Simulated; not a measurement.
All-electron atom: Cf4+ in [Rn] 5f8. Calculated with a radial shooting solver on a logarithmic mesh with Libxc functionals: scalar-relativistic Kohn-Sham, SCAN, spin-unpolarised, spherical densities, finite nucleus; meta-GGA in the generalised Kohn-Sham scheme; Fermi nuclear charge, rms radius 5.84 fm (estimated from 0.836 A^(1/3) + 0.57 fm).

Normalised radial functions P(r) = r R(r), r in bohr:

| r | 5s | 5d | 6p |
|---|---|---|---|
| 0.001409 | 0.2239 | 0.0001 | 0.0051 |
| 0.002188 | 0.2744 | 0.0003 | 0.0100 |
| 0.003371 | 0.3132 | 0.0009 | 0.0194 |
| 0.005234 | 0.3163 | 0.0029 | 0.0372 |
| 0.008126 | 0.2419 | 0.0089 | 0.0680 |
| 0.01252 | 0.0536 | 0.0260 | 0.1135 |
| 0.01944 | -0.2420 | 0.0723 | 0.1649 |
| 0.02994 | -0.4669 | 0.1768 | 0.1779 |
| 0.04648 | -0.2863 | 0.3637 | 0.0754 |
| 0.0716 | 0.3703 | 0.5351 | -0.1465 |
| 0.1112 | 0.6095 | 0.3694 | -0.2341 |
| 0.1726 | -0.4434 | -0.3460 | 0.1159 |
| 0.2659 | -0.8078 | -0.7476 | 0.3269 |
| 0.4129 | 0.9247 | 0.2249 | -0.2651 |
| 0.636 | 1.5074 | 1.3002 | -0.4033 |
| 0.9875 | 0.4821 | 0.9481 | 0.5578 |
| 1.521 | 0.0377 | 0.2447 | 0.9444 |
| 2.362 | 0.0005 | 0.0193 | 0.4359 |
| 3.667 | 0.0000 | 0.0003 | 0.0592 |

5s: eigenvalue -454.04 eV, 4 radial nodes at r = 0.0137, 0.0573, 0.149, 0.336 bohr, <r> = 0.590 bohr, 90 % of the charge inside 0.830 bohr. 5d: eigenvalue -175.32 eV, 2 radial nodes at r = 0.143, 0.385 bohr, <r> = 0.768 bohr, 90 % of the charge inside 1.11 bohr. 6p: eigenvalue -65.860 eV, 4 radial nodes at r = 0.0546, 0.155, 0.353, 0.785 bohr, <r> = 1.55 bohr, 90 % of the charge inside 2.22 bohr.

Run time: the calculation behind this took 0.2 s of wall time on one thread (processor not recorded).
